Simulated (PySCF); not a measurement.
H₄Sn, singlet, geometry from GFN2-xTB (such geometries of metal compounds can be far from the true shape) (core potentials on Sn), with bond 2-1 at 1.8 times its length.

Input for PySCF:
```python
from pyscf import gto, scf, dft

mol = gto.Mole()
mol.atom = '''
    Sn    0.00000000   -0.00000000   -0.00000000
    H    -1.96639724    2.02842752   -0.84708554
    H     0.23178506   -1.07625557   -1.21357383
    H    -0.56018288   -0.78368680    1.32545915
    H     1.42084073    0.73303819    0.35871776
'''
mol.basis = 'def2-svp'
mol.ecp = {'Sn': 'def2-svp'}
mol.verbose = 4
mol.build()

mf = dft.RKS(mol)
mf.xc = 'b3lyp'
mf.kernel()
mo_i, mo_e, stable_i, stable_e = mf.stability(internal=True, external=True, return_status=True, nroots=6, tol=1e-6)
print('internally stable:', stable_i, ' externally stable:', stable_e)
if not stable_e:
    umf = mf.to_uhf() if not hasattr(mf, 'xc') else mf.to_uks()
    umf.scf_summary = {}
    umf.kernel(umf.make_rdm1(mo_e, umf.mo_occ))
mf.analyze()
```

The closed-shell solution is unstable towards an unrestricted one at this stretched bond, but the unrestricted run that followed fell back to the closed-shell state. The energy, dipole moment and orbital levels below are those of this closed-shell state, not of a spin-polarised one that may lie lower.

Question: What is the computed nuclear repulsion energy (B3LYP/def2-SVP run with PySCF)?

Answer: 26.2711 Eh

Question: What is the computed dipole moment (B3LYP/def2-SVP)?

Answer: 2.26 D

Question: What is the computed total energy (B3LYP/def2-SVP)?

Answer: -216.6273 Eh

Question: What HOMO-LUMO gap does B3LYP/def2-SVP give?

Answer: 3.50 eV

Question: Estimate the HOMO energy that B3LYP/def2-SVP returns for this input.

Answer: -6.70 eV

Question: Roughly what does it cost on one core?

Answer: very roughly 27 core-seconds.
